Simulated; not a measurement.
Species: Ts. Configuration: [Rn] 5f14 6d10 7s2 7p5 (a chosen configuration; the ground configuration is not known). Method: Dirac Kohn-Sham, XLYP, spin-unpolarised, spherical densities, finite nucleus; open shells fill j = l - 1/2 first; Fermi nuclear charge, rms radius 6.13 fm (estimated from 0.836 A^(1/3) + 0.57 fm); computed with a radial shooting solver on a logarithmic mesh with Libxc functionals.

X-ray form factor f0, the Fourier transform of the density (f0(0) = 117):

| sin(theta)/lambda (1/angstrom) | f0 (electrons) |
|---|---|
| 0.05 | 115.276 |
| 0.1 | 110.962 |
| 0.15 | 105.541 |
| 0.2 | 99.927 |
| 0.25 | 94.493 |
| 0.3 | 89.373 |
| 0.4 | 80.208 |
| 0.5 | 72.413 |
| 0.6 | 65.775 |
| 0.8 | 55.164 |
| 1 | 47.210 |
| 1.25 | 39.942 |
| 1.5 | 34.637 |
| 2 | 26.856 |

The calculation behind this took 0.24 s on one thread (processor not recorded).
